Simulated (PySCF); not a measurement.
Db⁹⁵⁺: ionisation energy

Db⁹⁵⁺ [Ne] (1S) → Db⁹⁶⁺ [He] 2s2 2p5 (2P), as a difference of total energies. Computed with PySCF 2.14 in an uncontracted even-tempered set (17 s from 93 bohr⁻², ratio 2.2; 14 p from 120 bohr⁻², ratio 2.2; 5 d from 460 bohr⁻², ratio 2.4; 5 f from 690 bohr⁻², ratio 2.4; 4 g from 1000 bohr⁻², ratio 2.4), with scalar relativity by spin-free X2C-1e. Correlated levels: nothing frozen; virtual orbitals above 40 to 60 times the deepest correlated orbital energy dropped. The calculations carry no spin-orbit coupling.

```csv
method,ionisation energy (eV)
UHF,35875.9
LDA,35864.1
PBE,35868.4
PBE0,35870.7
r2SCAN,35878.3
B2PLYP,35874.4
PW91,35871.2
MP2 (all electrons),35878.1
SCS-MP2 (all electrons),35877.9
```

Question: How much does correlation contribute at MP2 (all electrons)?

Answer: 35878.1 − (35875.9) = 2.2 eV, measured against UHF.

A first-order spin-orbit estimate (lowest level to lowest level, LS coupling) adds -2136.7 eV.

For this ion Breit and QED terms and the two-electron picture change, all absent here, outweigh the differences among the correlated methods.

For comparison: 33800 ± 400 eV (theoretical estimate listed by NIST; NIST Atomic Spectra Database, ionization energies).
